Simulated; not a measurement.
The numbers below are computed, except where a source is named.
Species: No4+. Configuration: [Rn] 5f11 7p1 (not the ground configuration).

Code: a radial shooting solver on a logarithmic mesh with Libxc functionals. Model: Dirac Kohn-Sham, PBEsol, spin-unpolarised, spherical densities, finite nucleus; open shells are shared between the two j in proportion to 2j + 1; Fermi nuclear charge, rms radius 5.9 fm (estimated from 0.836 A^(1/3) + 0.57 fm).

Energy parts (hartree):
total: -36746.6665
kinetic: 47989.4566
electron-nucleus: -97459.1623
Hartree: 13295.2963
exchange-correlation: -572.2571

Orbitals (lengths in bohr, moments of r in powers of bohr; <r^-3> diverges for s and p1/2; r(max) is where P^2 peaks; r(90%) holds 90 % of the orbital's charge):
| orbital | occ. | eigenvalue (hartree) | r(max) | <r^2> | <r^-3> | r(90%) |
|---|---|---|---|---|---|---|
| 1s1/2 | 2 | -5493.364 | 0.006639 | 0.0001931 | - | 0.0218 |
| 2s1/2 | 2 | -1070.442 | 0.04115 | 0.002791 | - | 0.0765 |
| 2p1/2 | 2 | -1037.974 | 0.02831 | 0.001867 | - | 0.0654 |
| 2p3/2 | 4 | -799.7485 | 0.03865 | 0.003020 | 51750 | 0.0810 |
| 3s1/2 | 2 | -280.3292 | 0.1170 | 0.01817 | - | 0.186 |
| 3p1/2 | 2 | -265.0166 | 0.1074 | 0.01610 | - | 0.178 |
| 3p3/2 | 4 | -208.6693 | 0.1277 | 0.02210 | 13440 | 0.207 |
| 3d3/2 | 4 | -184.5698 | 0.09730 | 0.01636 | 2418 | 0.184 |
| 3d5/2 | 6 | -173.9146 | 0.1025 | 0.01792 | 1738 | 0.191 |
| 4s1/2 | 2 | -77.03065 | 0.2592 | 0.08256 | - | 0.387 |
| 4p1/2 | 2 | -69.82153 | 0.2540 | 0.08111 | - | 0.387 |
| 4p3/2 | 4 | -54.38334 | 0.2921 | 0.1065 | 3754 | 0.441 |
| 4d3/2 | 4 | -43.01871 | 0.2784 | 0.1031 | 648.4 | 0.442 |
| 4d5/2 | 6 | -40.31045 | 0.2888 | 0.1107 | 451.6 | 0.458 |
| 4f5/2 | 6 | -25.33233 | 0.2399 | 0.09898 | 118.3 | 0.448 |
| 4f7/2 | 8 | -24.57076 | 0.2444 | 0.1024 | 109.0 | 0.455 |
| 5s1/2 | 2 | -19.50532 | 0.5247 | 0.3332 | - | 0.769 |
| 5p1/2 | 2 | -16.47464 | 0.5339 | 0.3528 | - | 0.796 |
| 5p3/2 | 4 | -12.38281 | 0.6088 | 0.4626 | 989.3 | 0.911 |
| 5d3/2 | 4 | -7.93898 | 0.6409 | 0.5499 | 148.4 | 1.01 |
| 5d5/2 | 6 | -7.33264 | 0.6638 | 0.5933 | 101.3 | 1.05 |
| 5f5/2 | 4.71429 | -2.36359 | 0.7642 | 1.044 | 16.18 | 1.45 |
| 5f7/2 | 6.28571 | -2.26393 | 0.7793 | 1.097 | 14.56 | 1.49 |
| 6s1/2 | 2 | -4.33840 | 1.082 | 1.518 | - | 1.65 |
| 6p1/2 | 2 | -3.37230 | 1.158 | 1.808 | - | 1.81 |
| 6p3/2 | 4 | -2.63587 | 1.351 | 2.479 | 170.4 | 2.12 |
| 7p1/2 | 0.333333 | -1.15017 | 2.716 | 9.364 | - | 4.08 |
| 7p3/2 | 0.666667 | -1.00754 | 3.117 | 11.90 | 35.31 | 4.58 |

The highest occupied level is 7p3/2 at -27.417 eV. The density falls to 0.001 e/bohr^3 at r = 4.15 bohr.

The run behind this needed 0.21 s of wall time on one thread (processor not recorded).
